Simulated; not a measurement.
Reaction (hydrogenolysis of a C–B bond): `CB/C=C/[SiH3]` + H₂ → `C=C[SiH3]` + `BC`

Isolated molecules relaxed with PBE0-D4/def2-TZVP; ΔE leaves out vibrations. CCSD(T)/CBS is the MP2 limit (def2-TZVPP, def2-QZVPP) plus CCSD(T) − MP2 in def2-TZVPP, frozen cores. This one scheme is used for every species. DFT in def2-TZVPP. B3LYP here is the variant with VWN-RPA as its local correlation; programs differ in this. Each species was taken in one conformer, which may not be the lowest.

`CB/C=C/[SiH3]`:

Cartesian coordinates in Å:
```
C 1.467 -1.929 0.123
B 1.495 -0.563 -0.624
C 0.330 0.463 -0.617
C -0.679 0.431 0.270
Si -2.031 1.712 0.372
H 1.551 -2.726 -0.628
H 2.360 -2.045 0.748
H 0.582 -2.133 0.728
H 2.483 -0.286 -1.252
H 0.350 1.296 -1.322
H -0.700 -0.391 0.987
H -1.838 2.719 -0.703
H -2.006 2.387 1.698
H -3.363 1.065 0.219
```

H₂:

Cartesian coordinates in Å:
```
H 0.066 -0.298 -0.214
H -0.066 0.298 0.214
```

`C=C[SiH3]`:

```xyz
9

C    -0.500    1.183   -0.857
C     0.458    0.529   -0.207
Si    0.164   -1.068    0.699
H    -1.520    0.812   -0.894
H    -0.311    2.116   -1.382
H     1.461    0.954   -0.208
H     1.014   -2.156    0.144
H    -1.268   -1.444    0.562
H     0.501   -0.928    2.142
```

`BC`:

Cartesian coordinates in Å:
```
B -0.344 0.075 0.806
C 0.315 -0.108 -0.584
H -1.264 -0.613 1.146
H 0.009 0.952 1.543
H 0.230 -1.109 -1.010
H -0.286 0.549 -1.239
H 1.341 0.254 -0.663
```

| level | ΔE (eV) |
| --- | --- |
| PBE0-D4 | 0.06 |
| r2SCAN | 0.07 |
| B3LYP | -0.06 |
| HF/def2-TZVPP | -0.25 |
| MP2/def2-TZVPP | 0.08 |
| SCS-MP2/def2-TZVPP | 0.00 |
| MP2/def2-QZVPP | 0.09 |
| MP2/CBS(def2) | 0.10 |

What does CCSD(T)/CBS give? (Best estimate.)

The program gave: +0.04 eV. The listed levels differ from it by 0.02, 0.03, -0.10, -0.29, 0.04, -0.04, 0.05, 0.06 eV.

Largest T1 diagnostic among the species: 0.011.

From PBE to PBE0 (25 % exact exchange), in def2-TZVPP and without D4, ΔE moves by −0.05 eV. In def2-TZVPP, CCSD(T) changes the Hartree–Fock value by +0.27 eV (the triples alone add +0.06 eV) and MP2 changes it by +0.33 eV.

CCSD(T)/CBS has its own doubt, a few kJ/mol and more with outer-core shells, so smaller differences from it don't rank the levels.

Wall-clock times of runs on species here (2 to 14 atoms): PBE0-D4/def2-TZVPP single point (4 runs), 0.05 to 6 s each on 2 to 4 threads; CCSD(T)/def2-QZVPP single point (2 runs), 0.15 to 6.5 s each on 2 threads, plus one NVIDIA H100 GPU for one of the runs; PBE0-D4/def2-TZVP relaxation (4 runs), 0.15 to 59 s each on 2 to 4 threads; CCSD(T)/def2-TZVPP single point (4 runs), 0.1 s to 4.6 min each on 2 to 4 threads; MP2/def2-QZVPP single point (2 runs), 12 to 55 s each on 2 to 4 threads; PBE0-D4/def2-TZVP vibrational analysis (3 runs), 0.15 to 65 s each on 2 threads. The processor was Arm Neoverse V1 (where recorded). Some hosts and some GPUs were shared, so the times are rough. The program was a development build.
